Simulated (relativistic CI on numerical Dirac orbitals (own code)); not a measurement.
Calculated levels, Fl109+

Computed by Dirac-Coulomb-Breit CI, separate exchange-only KLI orbitals for each configuration, model QED (radiative potential, 1s self-energy scaled to tabulated hydrogen-like ionisation energies up to Z = 110 and extrapolated), unscaled Slater integrals (own radial code, finite nucleus).

Configurations in the expansion (outside the closed core 1s2): 2s²2p, 2s2p², 2p³, 2s²3s, 2s²3p, 2s²3d, 2p²3s, 2s2p3s, 2p²3p, 2p²3d, 2s²4s, 2s2p3p, 2s²4p, 2s²4d, 2s²4f, 2s2p3d. Levels of other configurations are missing.

The lowest level is 2s²2p ²P°1/2, with 100 % of that term; Hund's rules for 2s²2p give ²P° with J = 1/2, in agreement.

| No. | Configuration | Term | J | E (eV) | % | Next component (%) | Landé g |
| --- | --- | --- | --- | --- | --- | --- | --- |
| 1 | 2s²2p | ²P° | 1/2 | 0.0 | 100 |  | 0.515 |
| 2 | 2s2p²(3P) | ⁴P | 1/2 | 501.6 | 45 | 33 ²S | 1.868 |
| 3 | 2s²2p | ²P° | 3/2 | 12680.7 | 98 | 1 2p³ ²P° | 1.242 |
| 4 | 2s2p²(3P) | ⁴P | 3/2 | 12977.9 | 89 | 7 ²D | 1.556 |
| 5 | 2s2p²(1D) | ²D | 5/2 | 13009.4 | 66 | 34 ⁴P | 1.222 |
| 6 | 2s2p²(1D) | ²D | 3/2 | 13170.3 | 60 | 39 ²P | 0.913 |
| 7 | 2s2p²(3P) | ²P | 1/2 | 13177.3 | 67 | 33 ⁴P | 1.274 |
| 8 | 2p³ | ²P° | 3/2 | 13671.1 | 49 | 27 ²D° | 1.245 |
| 9 | 2s2p²(3P) | ⁴P | 5/2 | 25701.4 | 66 | 34 ²D | 1.362 |
| 10 | 2s2p²(1S) | ²S | 1/2 | 25915.8 | 67 | 22 ⁴P | 1.846 |
| 11 | 2s2p²(3P) | ²P | 3/2 | 25919.3 | 56 | 33 ²D | 1.120 |
| 12 | 2p³ | ⁴S° | 3/2 | 26241.1 | 56 | 44 ²D° | 1.388 |
| 13 | 2p³ | ²D° | 5/2 | 26250.1 | 100 |  | 1.097 |
| 14 | 2p³ | ²P° | 1/2 | 26374.4 | 100 |  | 0.515 |
| 15 | 2s²3s | ²S | 1/2 | 32765.0 | 97 | 1 2p²3s ⁴P | 1.940 |
| 16 | 2s²3p | ²P° | 1/2 | 32907.3 | 93 | 3 2s2p3s ²P° | 0.619 |
| 17 | 2s2p3s | ⁴P° | 1/2 | 33044.8 | 87 | 11 ²P° | 2.332 |
| 18 | 2s2p3s | ⁴P° | 3/2 | 33071.5 | 56 | 44 ²P° | 1.438 |
| 19 | 2s2p3p | ⁴D | 1/2 | 33153.0 | 73 | 22 ²P | 0.174 |
| 20 | 2s2p3s | ²P° | 1/2 | 33165.3 | 96 | 3 2s²3p ²P° | 0.530 |
| 21 | 2s2p3p | ⁴D | 3/2 | 33176.1 | 37 | 36 ²D | 0.993 |
| 22 | 2s2p3p | ⁴P | 1/2 | 33318.7 | 43 | 32 ²S | 1.814 |
| 23 | 2p²(3P)3s | ⁴P | 1/2 | 33635.8 | 43 | 32 ²S | 1.941 |
| 24 | 2p²(1S)3p | ²P° | 1/2 | 33723.8 | 47 | 36 ⁴D° | 0.605 |
| 25 | 2s²3p | ²P° | 3/2 | 36658.6 | 98 | 1 2p²3p ²P° | 1.293 |
| 26 | 2s²3d | ²D | 3/2 | 36741.3 | 97 | 1 2p²3d ²D | 0.760 |
| 27 | 2s2p3p | ⁴P | 3/2 | 36935.5 | 34 | 25 ⁴D | 1.398 |
| 28 | 2s2p3p | ²D | 5/2 | 36964.7 | 44 | 40 ⁴D | 1.251 |
| 29 | 2s2p3p | ²D | 3/2 | 36980.2 | 44 | 26 ²P | 1.157 |
| 30 | 2s2p3p | ²P | 1/2 | 36986.1 | 44 | 29 ²S | 1.362 |

Energies count from the lowest computed level; ° marks odd parity. Percentages are summed over parent terms; the parents shown are those of the largest component, closed shells are left out there.

The mean weight of the leading LS term, summed over parents, in these 30 levels is 68 %, and that of the leading jj configuration (from the same eigenvectors) 99 %, so jj coupling describes them better and the LS labels are nominal.

At this charge energies of transitions that change n are usually good to better than 1 %, and those within a shell (Δn = 0) to a few per cent.

LS names give the leading component of a level, which can be under half, so a name can repeat, a term be missing and a line seem to break the LS rules.

The calculation behind this took 0.41 s of wall time on one thread (processor not recorded).
